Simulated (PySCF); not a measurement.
Ionisation energy of Md⁺ by level of theory

Md⁺ [Rn] 5f13 7s1 (3F) → Md²⁺ [Rn] 5f13 (2F), as a difference of total energies. Calculation: PySCF 2.14, in cc-pVTZ-X2C (11s10p8d6f3g1h, 161 functions); the spin-free X2C one-electron Hamiltonian (Gaussian nucleus). The calculations carry no spin-orbit coupling.

| method | ionisation energy (eV) |
| --- | --- |
| UHF | 11.644 |
| M06 | 12.318 |
| PW91 | 12.949 |

The reference lies between the lowest fine-structure levels, while these numbers refer to the centres of the terms.

For comparison: 12.4 ± 0.4 eV (semi-empirical (NIST evaluation); NIST Atomic Spectra Database, ionization energies).
